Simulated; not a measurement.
Question: Isoelectronic series with 57 electrons, each ion in its NIST ground configuration. Calculated with a radial shooting solver on a logarithmic mesh with Libxc functionals: Dirac Kohn-Sham, LDA (Slater exchange, Perdew-Wang correlation), spin-unpolarised, spherical densities, finite nucleus; open shells are shared between the two j in proportion to 2j + 1; Fermi nuclear charge, rms radius of each element as measured or else 0.836 A^(1/3) + 0.57 fm. Total energies (hartree) and mean radii <r> (bohr) (* marks an orbital that is empty in some or all of the ions):

| ion | configuration | E (hartree) | 5p3/2* | 5p1/2* |
|---|---|---|---|---|
| La | [Xe] 5d1 6s2 | -8490.7136 | 1.831 | 1.748 |
| Tb8+ | [Kr] 4d10 4f7 5s2 5p2 | -11692.3783 | 1.349 | 1.290 |
| Ta16+ | [Kr] 4d10 4f11 | -15522.5083 | 1.026 | 0.9777 |
| Tl24+ | [Kr] 4d10 4f11 | -20024.6142 | 0.8164 | 0.7710 |
| Bk40+ | [Kr] 4d10 4f11 | -31303.1396 | 0.5831 | 0.5365 |

Estimate the row of Ac32+ ([Kr] 4d10 4f11).

Answer: E (hartree) -25255.8230; 5p3/2* 0.6800; 5p1/2* 0.6348.

Run times: 6 timed runs behind this took 0.16 to 0.21 s of wall time each (median 0.17 s), on one thread (processor not recorded).
